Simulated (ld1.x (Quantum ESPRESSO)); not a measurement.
## Configuration tests for At (TM)

At (Z = 85), norm-conserving Troullier–Martins (Kleinman–Bylander form), made with ld1.x (Quantum ESPRESSO) 7.5 (PBEsol, fully relativistic). Core [Xe] 4f14, reference 5d10 6s1.75 6p5.25. Waves: 6p (bound): rc 2.25 bohr; 5d (bound): rc 1.10 bohr; 6s (bound): rc 1.65 bohr. Local part: the s channel. Core correction: Bessel-smoothed model core, default radius (core density twice the valence density).

Open shells are filled in proportion to 2j + 1 (rel_dist='average').

Energies are relative to the spin-unpolarised reference configuration 5d10 6s1.75 6p5.25; without spin polarisation the order of configurations can differ from experiment.

| valence configuration | charge | ΔE all-electron (eV) | error AE − PS (meV) |
| --- | --- | --- | --- |
| 5d10 6s2 6p5 | 0 | -3.107 | -0.3 |
| 5d10 6s2 6p3 | +2 | 26.618 | +7.3 |
| 5d9 6s2 6p6 | 0 | 31.096 | -260 |
| 5d10 6s1 6p6 | 0 | 9.437 | -3.2 |
| 5d10 6s2 6p5.3 | -0.3 | -4.856 | +0.2 |

Q: What are ΔE and the potential's error for 5d10 6s2 6p4?

A: ΔE = 7.628 eV all-electron; the error (AE − PS) is +0.4 meV.

Q: What are ΔE and the potential's error for 5d10 6s2 6p4.5?

A: ΔE = 1.282 eV all-electron; the error (AE − PS) is -0.7 meV.

Time and hardware: the calculation behind this took 2.6 s of wall time on one thread (processor not recorded).
